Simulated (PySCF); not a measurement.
²⁹Si chemical shifts

Calculated, not measured (PySCF 2.14.0 with density-fitted response routines): PBE0/pcSseg-1 with gauge-including orbitals, geometry: GFN2-xTB. Fast rotation and ring inversion assumed for equivalent nuclei, gas phase, non-relativistic, one conformer.

Shieldings were converted by a linear fit to measured shifts: ²⁹Si (scatter 8.9 ppm rms, 25.8 ppm with the 6 outliers that the fit left out vs TMS, solution or neat liquid). A few per cent of atoms miss by over 2 rms, more outside the fitted compound classes.

Problem. Give the ²⁹Si shifts of `C#CC[Si@@H]1[SiH2][Si@@H](N)[Si@@H]1O`, `F[SiH2]S[Si@@H](F)C1CCC1`, `C[Si@@H]1S[SiH2][Si@H]1O[SiH3]`, `[SiH3][SiH2]c1ccc(Cl)cn1`, `C#C[Si@@H]1O[SiH2]N(C)[Si@@H]1[SiH3]`, `C=C(C)[SiH2][Si@H](OC)O[SiH3]`, `C=C[Si@@H](N=C)N([SiH3])[SiH3]`, `CC[Si@H](C#N)N([SiH3])[SiH3]`.

Solution. 
```csv
compound,environment,δ (ppm)
[CH:1]#[C:2][CH2:3][Si@@H:4]1[SiH2:5][Si@@H:6]([NH2:7])[Si@@H:8]1[OH:9],"Si8: silicon bonded to O, 2 Si, H, in a 4-membered ring",1.1
[CH:1]#[C:2][CH2:3][Si@@H:4]1[SiH2:5][Si@@H:6]([NH2:7])[Si@@H:8]1[OH:9],"Si6: silicon bonded to N, 2 Si, H, in a 4-membered ring",-25.1
[CH:1]#[C:2][CH2:3][Si@@H:4]1[SiH2:5][Si@@H:6]([NH2:7])[Si@@H:8]1[OH:9],"Si4: silicon bonded to C, 2 Si, H, in a 4-membered ring",-37.1
[CH:1]#[C:2][CH2:3][Si@@H:4]1[SiH2:5][Si@@H:6]([NH2:7])[Si@@H:8]1[OH:9],"Si5: silicon bonded to 2 Si, 2 H, in a 4-membered ring",-90.2
[F:1][SiH2:2][S:3][Si@@H:4]([F:5])[CH:6]1[CH2:7][CH2:8][CH2:9]1,"Si4: silicon bonded to C, F, S, H",6.3
[F:1][SiH2:2][S:3][Si@@H:4]([F:5])[CH:6]1[CH2:7][CH2:8][CH2:9]1,"Si2: silicon bonded to F, S, 2 H",-1.2
[CH3:1][Si@@H:2]1[S:3][SiH2:4][Si@H:5]1[O:6][SiH3:7],"Si2: silicon bonded to C, S, Si, H, in a 4-membered ring",4.8
[CH3:1][Si@@H:2]1[S:3][SiH2:4][Si@H:5]1[O:6][SiH3:7],"Si5: silicon bonded to O, 2 Si, H, in a 4-membered ring",-0.5
[CH3:1][Si@@H:2]1[S:3][SiH2:4][Si@H:5]1[O:6][SiH3:7],"Si4: silicon bonded to S, Si, 2 H, in a 4-membered ring",-36.9
[CH3:1][Si@@H:2]1[S:3][SiH2:4][Si@H:5]1[O:6][SiH3:7],"Si7: silicon bonded to O, 3 H",-40.7
[SiH3:1][SiH2:2][c:3]1[cH:4][cH:5][c:6]([Cl:7])[cH:8][n:9]1,"Si2: silicon bonded to C, Si, 2 H",-67.0
[SiH3:1][SiH2:2][c:3]1[cH:4][cH:5][c:6]([Cl:7])[cH:8][n:9]1,"Si1: silicon bonded to Si, 3 H",-105.6
[CH:1]#[C:2][Si@@H:3]1[O:4][SiH2:5][N:6]([CH3:7])[Si@@H:8]1[SiH3:9],"Si5: silicon bonded to N, O, 2 H, in a 5-membered ring",-24.4
[CH:1]#[C:2][Si@@H:3]1[O:4][SiH2:5][N:6]([CH3:7])[Si@@H:8]1[SiH3:9],"Si3: silicon bonded to C, O, Si, H, in a 5-membered ring",-29.4
[CH:1]#[C:2][Si@@H:3]1[O:4][SiH2:5][N:6]([CH3:7])[Si@@H:8]1[SiH3:9],"Si8: silicon bonded to N, 2 Si, H, in a 5-membered ring",-44.8
[CH:1]#[C:2][Si@@H:3]1[O:4][SiH2:5][N:6]([CH3:7])[Si@@H:8]1[SiH3:9],"Si9: silicon bonded to Si, 3 H",-107.5
[CH2:1]=[C:2]([CH3:3])[SiH2:4][Si@H:5]([O:6][CH3:7])[O:8][SiH3:9],"Si5: silicon bonded to 2 O, Si, H",-20.6
[CH2:1]=[C:2]([CH3:3])[SiH2:4][Si@H:5]([O:6][CH3:7])[O:8][SiH3:9],"Si9: silicon bonded to O, 3 H",-43.7
[CH2:1]=[C:2]([CH3:3])[SiH2:4][Si@H:5]([O:6][CH3:7])[O:8][SiH3:9],"Si4: silicon bonded to C, Si, 2 H",-65.4
[CH2:1]=[CH:2][Si@@H:3]([N:4]=[CH2:5])[N:6]([SiH3:7])[SiH3:8],"Si3: silicon bonded to C, 2 N, H",-33.7
[CH2:1]=[CH:2][Si@@H:3]([N:4]=[CH2:5])[N:6]([SiH3:7])[SiH3:8],"Si7/8: silicon bonded to N, 3 H (×2)",-50.8
[CH3:1][CH2:2][Si@H:3]([C:4]#[N:5])[N:6]([SiH3:7])[SiH3:8],"Si3: silicon bonded to 2 C, N, H",-33.5
[CH3:1][CH2:2][Si@H:3]([C:4]#[N:5])[N:6]([SiH3:7])[SiH3:8],"Si7/8: silicon bonded to N, 3 H (×2)",-47.0
```

Cost: 8 timed runs behind this (PBE0/pcSseg-1 NMR shielding; inputs of 17 to 23 atoms) needed 38 s to 2.3 min of wall time each (median 86 s), on one thread of various Arm Neoverse and Intel Xeon processors. The hosts were shared, so the times are rough.
